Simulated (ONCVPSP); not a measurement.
V (Z = 23): ONCV pseudisation with PBE, scalar-relativistic reference atom.

ONCVPSP 4.0.1 input, shortened (lines: element, Z, core and valence counts, functional; n l f; lmax; l rc ep ncon nbas qcut; lloc lpopt rc5 dvloc0; l nproj debl; icmod fcfact rcfact), PBE, scalar-relativistic:

```
  V 23.00    5    3        4      upf
    1    0    2.00
    2    0    2.00
    2    1    6.00
    3    0    2.00
    3    1    6.00
    3    2    3.00
    4    0    1.00
    4    1    1.00
    2
    0    2.35    0.00    4    8    3.30
    1    3.55    0.00    5    8    2.10
    2    1.35    0.00    4    8   13.50
    2    5    1.35    0.00
    0    2    0.90
    1    2    1.00
    2    0    1.90
    0    0.00    0.00
```

All-electron outer shells of the reference configuration (PBE, scalar-relativistic, ld1.x):

```tsv
shell	level (eV)	outermost node (bohr)	outermost maximum (bohr)
3s	-71.66	0.38	0.82
3p	-45.46	0.35	0.84
3d	-6.50	–	0.90
4s	-5.53	1.17	2.72
4p	-2.10	1.30	3.54
```

Does the generator finish with these settings?

Yes, a potential is produced and its reference levels are reproduced.

Estimate the cutoffs (Ha) at which the residual kinetic energy of the hardest occupied pseudo-wave falls to 1 and 0.1 mHa per electron.

57 Ha and 67 Ha.

Does the potential have ghost states?

Ghosts flagged at negative energy: s at -199.4 eV, p at -66.7 eV; GHOST(+) flagged for s at 59.9 eV. A true bound ghost makes a file unfit for plane-wave use.

Which valence shell sets the plane-wave cutoff?

3d: 57 Ha for 1 mHa per electron, against 3 Ha for 4s.

Tests: 3d3 4s2 4p0; 3d3 4s1 4p0; 3d3 4s0 4p0; 3d4 4s1 4p0. Which has the largest error in its energy relative to the reference configuration, and how large is it?

3d3 4s0 4p0, with +129 meV (all-electron minus pseudo) on +18.68 eV.

The ONCVPSP run behind this took 4.9 s on one thread (processor not recorded).
